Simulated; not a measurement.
System: trifluoro(methyl)silane, CH₃F₃Si (charge 0, singlet). 
Coordinates optimised at B3LYP-D3(BJ)/def2-TZVP:
```xyz
8

Si     0.0359     0.0000    -0.0011
F      0.6098     1.3926    -0.4934
F      0.5927    -1.1086    -0.9871
F      0.6652    -0.2858     1.4249
C     -1.7960     0.0018     0.0534
H     -2.2085     0.2000    -0.9369
H     -2.1581     0.7710     0.7369
H     -2.1700    -0.9647     0.3943
```
Charge 0, spin multiplicity 1.

Wanted: vertical ionisation energy (to the doublet state of charge +1; each state is the SCF solution reached for its spin; the molecule has degenerate orbitals, so one determinant may break the symmetry), in eV. Cores are frozen in the correlated levels unless marked. UHF or UKS for open shells. No spin-orbit coupling. No relativistic terms. CBS marks a two-point X^-3 extrapolation of the correlation energy; Hartree-Fock from the larger set.

| level | program | vertical ionisation energy (eV) |
|---|---|---|
| SVWN5/def2-TZVPD | unnamed code | [?] |
| r2SCAN/def2-TZVPD | unnamed code | 12.65 |
| B3LYP/def2-TZVPD | unnamed code | 12.93 |
| BHLYP/def2-TZVPD | unnamed code | [?] |
| CAM-B3LYP/def2-TZVPD | unnamed code | 13.13 |
| wB97M-V/def2-TZVPD | unnamed code | 13.11 |
| B2PLYP/def2-TZVPD | unnamed code | 13.04 |
| SCS-MP2/aug-cc-pV(T+d)Z | unnamed code | 13.30 |
| SCS-MP2/aug-cc-pV(Q+d)Z | unnamed code | 13.37 |
| CCSD/aug-cc-pV(T+d)Z | unnamed code | [?] |
| CCSD(T)/CBS(aug-cc-pV(T+d)Z,aug-cc-pV(Q+d)Z) | unnamed code | [?] |

Problem. Some entries are withheld; supply them.

Solution. 
- SVWN5/def2-TZVPD, vertical ionisation energy (eV): 12.70
- BHLYP/def2-TZVPD, vertical ionisation energy (eV): 13.18
- CCSD/aug-cc-pV(T+d)Z, vertical ionisation energy (eV): 13.26
- CCSD(T)/CBS(aug-cc-pV(T+d)Z,aug-cc-pV(Q+d)Z), vertical ionisation energy (eV): 13.35
